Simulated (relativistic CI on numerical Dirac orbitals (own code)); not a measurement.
## Cm79+: computed level list

Computed by Dirac-Coulomb-Breit CI, orbitals from a KLI potential per configuration, a model potential for QED, unscaled Slater integrals (own radial code, finite nucleus).

Configuration list (outside the closed core [Ne]): 3s2 3p5, 3s2 3p4 3d, 3s 3p6, 3s 3p5 3d, 3s 3p4 3d2, 3p6 3d, 3s2 3p3 3d 4p, 3s2 3p4 4s, 3s 3p4 3d 4s, 3s2 3p4 4p, 3p6 4s, 3s2 3p4 4d, 3s2 3p3 3d 4s, 3s2 3p2 3d2 4s, 3s 3p3 3d2 4s, 3s2 3p2 3d 4s2, 3s2 3p2 3d 4s 4p, 3s2 3p2 3d 4s 4d. Double excitations out of closed p, d and f shells are left out; levels of such configurations are missing from the list, as are those of other unlisted configurations, and high levels can miss mixing partners.

The lowest level is 3s2 3p5 2P°_3/2, with 100 % of that term; Hund's rules for 3s2 3p5 give 2P° with J = 3/2, in agreement.

```
No.  Configuration  Term    J   E (eV)    %  Landé g       jj configuration (%)
  1        3s2 3p5   2P°  3/2     0.00  100    1.310              3p3/2^3 (100)
  2     3s2 3p4 3d    2D  3/2   326.93   34    1.164        3p3/2^2 3d3/2 (100)
  3     3s2 3p4 3d    4D  5/2   336.69   32    1.135         3p3/2^2 3d3/2 (99)
  4     3s2 3p4 3d    4P  1/2   337.88   53    1.781        3p3/2^2 3d3/2 (100)
  5     3s2 3p4 3d    2F  7/2   338.77   38    1.085        3p3/2^2 3d3/2 (100)
  6     3s2 3p4 3d    2D  3/2   369.48   65    0.813        3p3/2^2 3d3/2 (100)
  7     3s2 3p4 3d    2F  7/2   592.03   49    1.234        3p3/2^2 3d5/2 (100)
  8     3s2 3p4 3d    4F  9/2   594.41   67    1.238        3p3/2^2 3d5/2 (100)
  9     3s2 3p4 3d    2P  1/2   607.93   63    1.076         3p3/2^2 3d5/2 (99)
 10     3s2 3p4 3d    2D  5/2   636.55   55    1.194        3p3/2^2 3d5/2 (100)
 11     3s2 3p4 3d    2P  3/2   647.13   44    1.194         3p3/2^2 3d5/2 (99)
 12     3s2 3p4 3d    2D  5/2   653.50   64    1.187         3p3/2^2 3d5/2 (99)
 13        3s2 3p5   2P°  1/2  1270.65  100    0.631        3p1/2 3p3/2^4 (100)
 14         3s 3p6    2S  1/2  1556.77   63    1.699                    3s (63)
 15     3s2 3p4 3d    4D  1/2  1582.90   72    0.426   3p1/2 3p3/2^3 3d3/2 (89)
 16     3s2 3p4 3d    4F  3/2  1595.27   36    0.886   3p1/2 3p3/2^3 3d3/2 (99)
 17     3s2 3p4 3d    4F  5/2  1604.15   51    0.964  3p1/2 3p3/2^3 3d3/2 (100)
 18     3s2 3p4 3d    2G  7/2  1605.18   60    0.984  3p1/2 3p3/2^3 3d3/2 (100)
 19     3s2 3p4 3d    2D  5/2  1651.93   42    1.102   3p1/2 3p3/2^3 3d3/2 (99)
 20     3s2 3p4 3d    2P  3/2  1657.59   35    1.187   3p1/2 3p3/2^3 3d3/2 (99)
 21     3s2 3p4 3d    2P  1/2  1674.49   32    1.702   3p1/2 3p3/2^3 3d3/2 (75)
 22     3s2 3p4 3d    4D  7/2  1851.26   47    1.289  3p1/2 3p3/2^3 3d5/2 (100)
 23     3s2 3p4 3d    2P  3/2  1864.27   50    1.290  3p1/2 3p3/2^3 3d5/2 (100)
 24     3s2 3p4 3d    2G  9/2  1868.63   67    1.160  3p1/2 3p3/2^3 3d5/2 (100)
 25     3s2 3p4 3d    2F  5/2  1869.82   46    1.109  3p1/2 3p3/2^3 3d5/2 (100)
 26     3s2 3p4 3d    2D  5/2  1878.66   51    1.261  3p1/2 3p3/2^3 3d5/2 (100)
 27     3s2 3p4 3d    2F  7/2  1889.71   73    1.132  3p1/2 3p3/2^3 3d5/2 (100)
 28      3s 3p5 3d   4P°  1/2  1892.76   87    2.317     3s 3p3/2^3 3d3/2 (100)
 29      3s 3p5 3d   4P°  3/2  1908.50   47    1.374      3s 3p3/2^3 3d3/2 (99)
 30      3s 3p5 3d   4D°  5/2  1916.73   40    1.194     3s 3p3/2^3 3d3/2 (100)
```

Energies count from the lowest computed level; ° marks odd parity. Filled j subshells are mostly left out of the jj labels.

The mean weight of the leading LS term, summed over parents, in these 30 levels is 55 %, and that of the leading jj configuration (from the same eigenvectors) 97 %, so jj coupling describes them better and the LS labels are nominal.

At this charge energies of transitions that change n are usually good to better than 1 %, and those within a shell (Δn = 0) to a few per cent.

LS names give the leading component of a level, which can be under half, so a name can repeat, a term be missing and a line seem to break the LS rules.

Timing: the calculation behind this took 1.8 s of wall time on one thread of Intel Xeon Platinum 8488C (Sapphire Rapids). The host was shared, so the time is rough.
